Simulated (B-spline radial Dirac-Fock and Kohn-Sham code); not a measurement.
# Kohn-Sham estimates against Dirac-Fock for the levels of Md³⁺

System: mendelevium as Md³⁺, configuration [Rn] 5f12.

The density-functional columns are spherical, spin-unpolarised Dirac-Kohn-Sham results without Breit or QED terms: −ε is minus the orbital energy of the initial state and ΔSCF the difference of two total energies. The reference in the last column comes from relaxed Dirac-Fock hole states (ΔSCF) with Breit and QED corrections and a finite nucleus. All numbers are from a radial finite-basis atomic code, in eV; a selection of levels is shown. The Kohn-Sham columns are given as differences from the reference. For the 1s level of heavy atoms much of the gap between ΔSCF and the reference is the Breit and QED part, -1027.9 eV here; for other levels the error of the functional can be larger.

```
level  PBE −ε − DF  PBE ΔSCF − DF  LDA −ε − DF  LDA ΔSCF − DF  Dirac-Fock
   1s       +235.5        +1145.2       +132.0        +1037.7    145559.4
   2s       -164.1          +12.1       -182.0           -5.5     28435.1
2p1/2        -78.0         +157.8        -87.5         +148.4     27475.8
2p3/2       -153.7          +15.8       -156.8          +13.0     21393.4
   3s       -121.7          -69.2       -126.5          -73.9      7484.7
3p1/2        -94.4          -36.6        -96.6          -38.7      7047.1
3p3/2       -101.2          -54.2       -101.7          -54.5      5600.7
3d3/2        -76.0          -18.3        -75.7          -17.9      4929.7
3d5/2        -80.3          -25.9        -79.9          -25.5      4657.0
   4s        -74.1          -51.4        -76.1          -53.4      2068.1
4p1/2        -62.8          -39.8        -63.7          -40.7      1864.4
4p3/2        -61.4          -41.4        -62.1          -42.0      1466.7
4d3/2        -46.2          -25.7        -46.2          -25.7      1147.9
4d5/2        -45.9          -26.2        -45.9          -26.1      1077.7
   5s        -30.8          -19.1        -30.4          -18.7       513.2
5p1/2        -25.0          -13.5        -24.3          -12.9       427.2
5p3/2        -26.5          -16.1        -26.6          -16.1       325.2
5d3/2        -16.6           -6.6        -16.4           -6.4       197.8
5d5/2        -16.6           -6.8        -16.5           -6.7       182.5
   5f         -5.3           +3.1         -5.0           +3.3       40.70
   6s        -10.4           -2.7        -10.0           -2.2       101.5
6p1/2         -6.3           +1.0         -5.8           +1.5       72.99
6p3/2         -5.3           +1.2         -5.0           +1.6       55.37
```

Values without a named source are computed, but for edge energies of neutral atoms, which are taken from tables.
